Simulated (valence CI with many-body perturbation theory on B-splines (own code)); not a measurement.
## E1 line list for Db⁹⁹⁺

Level of theory: configuration interaction combined with many-body perturbation theory (CI+MBPT): four valence electrons over a frozen Dirac-Fock core [He], a basis of 11 s, 11 p, 10 d, 8 f, 5 g, 2 h functions for each j, with the one-electron correlation potential Σ1 (screened to all orders), the two-electron term Σ2, the three-electron term Σ3, Breit, model QED; selected single and double excitations, second order for the rest (own B-spline code, finite nucleus).

The last digits are not significant, and no measured levels were compared; by estimate large intervals hold to a few tenths of a per cent, small ones and those within an open d or f shell to about a per cent. Among the levels kept, up to 1400 cm⁻¹ of a level comes from second order outside the variational space, and about a tenth of that is noise between levels of different J, which matters for small intervals.

Lines 1 to 50 of 600 in falling wavelength, among levels below 37037 eV, chosen from the strongest by gf and those to the six lowest levels. Wavelengths and rates use the calculated energies. Electric multipoles are in the length gauge, E1 and E2 with the static RPA response of the core. Weak lines are less certain than strong ones. Lines between different terms over intervals too small for the method are left out, as are lines whose strength nearly cancels. The highest levels of a list are the least certain.

Levels are named by their leading jj configuration (3d3/2^4 stands for four electrons in 3d with j = 3/2), which in mixed levels can hold well under half, so a name can repeat and another be missing. Letters in brackets count levels of one name in rising energy.

```csv
λ vac (nm),Upper,Lower,A (s⁻¹),S (a.u.)
11.29,(2s 2p1/2^2 4f7/2) J=3,(2s 2p1/2^2 4d5/2) J=2,1.41e+10,7.03e-02
10.67,(2s 2p1/2^2 4f7/2) J=4,(2s 2p1/2^2 4d5/2) J=3,1.76e+10,9.49e-02
10.64,(2s^2 2p1/2 4f7/2) J=4,(2s^2 2p1/2 4d5/2) J=3,1.77e+10,9.47e-02
10.57,(2s^2 2p1/2 4f7/2) J=3,(2s^2 2p1/2 4d5/2) J=2,1.72e+10,7.01e-02
5.396,(2s^2 2p1/2 4f5/2) J=2,(2s^2 2p1/2 4d3/2) J=1,1.12e+11,4.36e-02
5.317,(2s 2p1/2^2 4f5/2) J=3,(2s 2p1/2^2 4d3/2) J=2,1.31e+11,6.82e-02
5.243,(2s 2p1/2^2 4f5/2) J=2,(2s 2p1/2^2 4d3/2) J=1,1.23e+11,4.39e-02
5.169,(2s^2 2p1/2 4f5/2) J=3,(2s^2 2p1/2 4d3/2) J=2,1.43e+11,6.82e-02
4.977,(2s 2p1/2 2p3/2 3p1/2) J=2 [b],(2s 2p1/2 2p3/2 3s) J=3,3.55e+10,1.08e-02
4.838,(2s 2p1/2^2 4d5/2) J=3,(2s 2p1/2^2 4p3/2) J=2,2.94e+11,1.15e-01
4.768,(2s^2 2p1/2 4d5/2) J=2,(2s^2 2p1/2 4p3/2) J=2,3.00e+10,8.03e-03
4.759,(2s^2 2p1/2 4d5/2) J=3,(2s^2 2p1/2 4p3/2) J=2,3.05e+11,1.14e-01
4.750,(2s 2p1/2^2 4d5/2) J=2,(2s 2p1/2^2 4p3/2) J=1,2.80e+11,7.41e-02
4.740,(2s^2 2p1/2 4d5/2) J=2,(2s^2 2p1/2 4p3/2) J=1,2.76e+11,7.26e-02
4.676,(2s 2p1/2^2 4d5/2) J=2,(2s 2p1/2^2 4p3/2) J=2,3.03e+10,7.65e-03
3.017,(2s 2p1/2 2p3/2^2) J=2 [a],(2s^2 2p3/2^2) J=2,5.48e+09,3.72e-04
2.742,(2s 2p1/2 2p3/2^2) J=3,(2s^2 2p3/2^2) J=2,2.41e+10,1.72e-03
2.473,(2s 2p1/2^2 3d5/2) J=3,(2s^2 2p1/2 3d5/2) J=2,7.68e+10,4.02e-03
2.344,(2s 2p1/2^2 2p3/2) J=2,(2s^2 2p1/2 2p3/2) J=2,3.40e+10,1.08e-03
2.291,(2s 2p1/2^2 2p3/2) J=2,(2s^2 2p1/2 2p3/2) J=1,3.78e+10,1.12e-03
2.096,(2s 2p1/2 2p3/2 3d5/2) J=3 [a],(2s 2p1/2 2p3/2 3p3/2) J=2 [b],1.30e+11,4.14e-03
2.075,(2s^2 2p3/2 3d5/2) J=1,(2s^2 2p3/2 3p3/2) J=0,4.51e+11,5.96e-03
2.073,(2s^2 2p3/2 3d5/2) J=2,(2s^2 2p3/2 3p3/2) J=2,3.22e+11,7.07e-03
2.055,(2s 2p1/2 2p3/2 3d5/2) J=3 [b],(2s 2p1/2 2p3/2 3p3/2) J=3 [b],1.68e+11,5.05e-03
2.040,(2s 2p1/2 2p3/2 3d5/2) J=1 [c],(2s 2p1/2 2p3/2 3p3/2) J=1 [d],3.16e+11,3.98e-03
2.026,(2s 2p1/2 2p3/2 3d5/2) J=4 [b],(2s 2p1/2 2p3/2 3p3/2) J=3 [b],6.91e+11,2.55e-02
2.022,(2s 2p1/2^2 3d5/2) J=3,(2s 2p1/2^2 3p3/2) J=2,8.45e+11,2.41e-02
2.021,(2s 2p1/2 2p3/2 3d5/2) J=2 [b],(2s 2p1/2 2p3/2 3p3/2) J=1 [b],2.45e+11,4.99e-03
2.018,(2s 2p1/2 2p3/2 3d5/2) J=2 [d],(2s 2p1/2 2p3/2 3p3/2) J=1 [d],5.06e+11,1.03e-02
2.017,(2s 2p1/2 2p3/2 3d5/2) J=2 [a],(2s 2p1/2 2p3/2 3p3/2) J=2 [a],1.70e+11,3.43e-03
2.015,(2s 2p1/2 2p3/2 3d5/2) J=2 [c],(2s 2p1/2 2p3/2 3p3/2) J=1 [c],6.67e+11,1.35e-02
2.009,(2s 2p1/2 2p3/2 3d5/2) J=4 [a],(2s 2p1/2 2p3/2 3p3/2) J=3 [a],9.34e+11,3.36e-02
2.007,(2s 2p1/2 2p3/2 3d5/2) J=3 [a],(2s 2p1/2 2p3/2 3p3/2) J=2 [a],5.60e+11,1.56e-02
2.007,(2s 2p1/2 2p3/2 3d5/2) J=3 [d],(2s 2p1/2 2p3/2 3p3/2) J=2 [d],7.61e+11,2.12e-02
2.004,(2s^2 2p3/2 3d5/2) J=3,(2s^2 2p3/2 3p3/2) J=2,7.89e+11,2.19e-02
2.000,(2s 2p1/2 2p3/2 3d5/2) J=5,(2s 2p1/2 2p3/2 3p3/2) J=4,9.21e+11,4.00e-02
1.999,(2s 2p1/2 2p3/2 3d5/2) J=3 [b],(2s 2p1/2 2p3/2 3p3/2) J=2 [b],1.50e+11,4.15e-03
1.996,(2s 2p1/2^2 3d5/2) J=2,(2s 2p1/2^2 3p3/2) J=1,8.82e+11,1.73e-02
1.995,(2p1/2^2 2p3/2 3p3/2) J=3,(2s 2p1/2 2p3/2 3p3/2) J=3 [b],2.43e+11,6.68e-03
1.995,(2s^2 2p1/2 3d5/2) J=2,(2s^2 2p1/2 3p3/2) J=1,9.16e+11,1.80e-02
1.995,(2s 2p1/2 2p3/2^2) J=2 [b],(2s^2 2p3/2^2) J=2,4.26e+10,8.34e-04
1.994,(2s 2p1/2 2p3/2 3d5/2) J=1 [c],(2s 2p1/2 2p3/2 3p3/2) J=0 [b],4.55e+11,5.35e-03
1.993,(2s 2p1/2 2p3/2^2) J=1 [a],(2s^2 2p3/2^2) J=2,5.93e+10,6.95e-04
1.989,(2s^2 2p1/2 3d5/2) J=3,(2s^2 2p1/2 3p3/2) J=2,9.66e+11,2.62e-02
1.986,(2s 2p1/2 2p3/2 3d5/2) J=3 [c],(2s 2p1/2 2p3/2 3p3/2) J=2 [c],9.62e+11,2.60e-02
1.983,(2s 2p1/2 2p3/2 3d5/2) J=4 [c],(2s 2p1/2 2p3/2 3p3/2) J=3 [c],9.53e+11,3.30e-02
1.974,(2s 2p1/2 2p3/2 3d5/2) J=2 [d],(2s 2p1/2 2p3/2 3p3/2) J=2 [d],1.59e+11,3.02e-03
1.970,(2s^2 2p3/2 3d5/2) J=4,(2s^2 2p3/2 3p3/2) J=3,1.02e+12,3.46e-02
1.959,(2p1/2^2 2p3/2 3p3/2) J=1,(2s 2p1/2 2p3/2 3p3/2) J=0 [a],3.05e+11,3.39e-03
1.946,(2s 2p1/2 2p3/2 3d5/2) J=2 [a],(2s 2p1/2 2p3/2 3p3/2) J=1 [a],6.21e+11,1.13e-02
```

Run time: the run behind this took 2.8 min (wall time) on one thread of Arm Neoverse N1. The host was shared with other jobs.
